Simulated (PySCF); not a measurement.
Consider `COC=N` (C2H5NO). Numbering: `[CH3:1][O:2][CH:3]=[NH:4]`

Computed at M06-2X/ma-def2-TZVP // PBE0-D3(BJ)/ma-def2-SVP with PySCF (density fitting, grid level 3). Zero-point and thermal terms (298.15 K, 1 bar) come from unscaled PBE0-D3(BJ)/ma-def2-SVP harmonic frequencies, with soft modes damped to free rotors in the entropy.

(1) Rank these of its positions by gas-phase deprotonation enthalpy, most acidic first.
A. C3 (imine carbon)
B. N4 (imine nitrogen)
C. C1 (methyl carbon)

(2) For N4 (imine nitrogen), what are ΔE (electronic) and ΔG(298 K) of the loss of the proton?

Answers

(1) B (1585 kJ/mol), A (1625 kJ/mol), C (1694 kJ/mol).

(2) ΔE = 1622 and ΔG = 1550 kJ/mol, beside ΔH = 1585 kJ/mol. The product is `COC=[N-]`.

Caveats: one E/Z form of each vinyl-type anion was tried, and another may lie lower.

---

Consider `CO[SiH2]C` (C2H8OSi). Numbering: `[CH3:1][O:2][SiH2:3][CH3:4]`

Computed at M06-2X/ma-def2-TZVP // PBE0-D3(BJ)/def2-SVP with PySCF (density fitting, grid level 3). The prefix ma- adds one diffuse s and one diffuse p function on all atoms but H. Zero-point and thermal terms (298.15 K, 1 bar) come from unscaled PBE0-D3(BJ)/def2-SVP harmonic frequencies, with soft modes damped to free rotors in the entropy.

Question: Rank these of its positions by gas-phase deprotonation enthalpy, most acidic first.
A. C1 (methyl carbon)
B. C4 (methyl carbon)
C. Si3 (silicon)

Answer: C (1597 kJ/mol), B (1609 kJ/mol), A (1705 kJ/mol).

Question: For C1 (methyl carbon), what are ΔE (electronic) and ΔG(298 K) of the loss of the proton?

Answer: ΔE = 1742 and ΔG = 1674 kJ/mol, beside ΔH = 1705 kJ/mol. The product is `[CH2-]O[SiH2]C`.

Caveats: structures of the anions come from def2-SVP, which lacks diffuse functions.

---

Consider `BCOC` (C2H7BO). Numbering: `[BH2:1][CH2:2][O:3][CH3:4]`

These are calculated values, B3LYP-D3(BJ)/ma-def2-TZVP in PySCF (grid level 2) at geometries from GFN2-xTB. The prefix ma- adds one diffuse s and one diffuse p function on all atoms but H. Zero-point and thermal terms (298.15 K, 1 bar) come from unscaled GFN2-xTB harmonic frequencies, with soft modes damped to free rotors in the entropy.

Q: Rank these of its positions by gas-phase deprotonation enthalpy, most acidic first.
A. B1 (boron)
B. C2 (methylene carbon)

A: B (1498 kJ/mol), A (1715 kJ/mol).

Q: For C2 (methylene carbon), what are ΔE (electronic) and ΔG(298 K) of the loss of the proton?

A: ΔE = 1529 and ΔG = 1467 kJ/mol, beside ΔH = 1498 kJ/mol. The product is `B[CH-]OC`.

Known limits: C4 is not listed: the run failed or kept an imaginary mode, or the ion rearranged or equalled another.

Time and hardware: 3 timed runs behind this (inputs of 9 to 12 atoms) took 50 s to 17 min of wall time each, on one thread of Intel Xeon Platinum 8259CL or Intel Xeon at 2.5 GHz. The hosts were shared, so the times are rough.
